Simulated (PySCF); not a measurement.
CH₄N₂S, charge +1, doublet, at a GFN2-xTB geometry (a state made from the parent by changing its charge; the spin is typed, not shown lowest).

PySCF was given this input:
```python
from pyscf import gto, scf, dft

mol = gto.Mole()
mol.atom = '''
    N     0.86491481   -1.22796321   -0.33922594
    C    -0.08836207   -0.37057482   -0.03232438
    N    -1.33591654   -0.74733422    0.16692536
    S     0.31257611    1.31088860    0.11434575
    H     0.68516658   -2.21924058   -0.43704420
    H     1.81459394   -0.91670919   -0.48759941
    H    -1.62329582   -1.71510657    0.09386029
    H    -2.05049797   -0.07263034    0.40130163
'''
mol.basis = 'def2-sv(p)'
mol.charge = 1
mol.spin = 1
mol.verbose = 5
mol.build()

mf = dft.UKS(mol)
mf.xc = 'revpbe'
mf.kernel()
mf.analyze()
```

### Question
What nuclear repulsion energy does REVPBE/def2-SV(P) (PySCF) give?

### Answer
157.3589 Eh

### Question
Estimate the total energy that REVPBE/def2-SV(P) returns for this input.

### Answer
-547.562639 Ha

### Question
Estimate the <S^2> that REVPBE/def2-SV(P) returns for this input.

### Answer
0.753

### Question
Give the number of basis functions at the level REVPBE/def2-SV(P).

### Answer
68

### Question
What is the computed HOMO energy (REVPBE/def2-SV(P))?

### Answer
-11.74 eV

These values belong to the state on which the SCF converged, which isn't shown to be the lowest.
